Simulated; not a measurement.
The numbers below are computed, except where a source is named.
Task: The mean radii <r> (bohr) of the occupied orbitals of an atom or ion are listed with their occupations. Level of theory: Dirac Kohn-Sham, HCTH/407, spin-unpolarised, spherical densities, point nucleus (a radial shooting solver on a logarithmic mesh with Libxc functionals).

orbital  occ.      <r>
1s1/2       2  0.01479
2s1/2       2  0.06145
2p1/2       2  0.05010
2p3/2       4  0.05966
3s1/2       2   0.1598
3p1/2       2   0.1506
3p3/2       4   0.1679
3d3/2       4   0.1452
3d5/2       6   0.1504
4s1/2       2   0.3497
4p1/2       2   0.3492
4p3/2       4   0.3847
4d3/2       4   0.3845
4d5/2       6   0.3954
4f5/2       6   0.3934
4f7/2       8   0.3991
5s1/2       2   0.7493
5p1/2       2   0.7876
5p3/2       4   0.8700
5d3/2       4    1.012
5d5/2       6    1.045
6s1/2       2    1.759
6p1/2       2    2.041
6p3/2       4    2.334
7s1/2       1    5.699

Name the element and its charge. Open shells, if any, are shared by 2j + 1.

Result: Z = 87, francium, charge 0: Fr in [Rn] 7s1. The 1s radius gives Z: for a bare nucleus <r> = (2 gamma + 1)/(2Z) with gamma = sqrt(1 - (Z/c)^2), 0.01463 bohr for Z = 87, and screening makes it slightly larger (0.01479 here). The occupations add up to 87, and the charge is Z minus that.

Timing: the calculation behind this took 0.28 s of wall time on one thread of Arm Neoverse N1. The host was shared with other jobs.
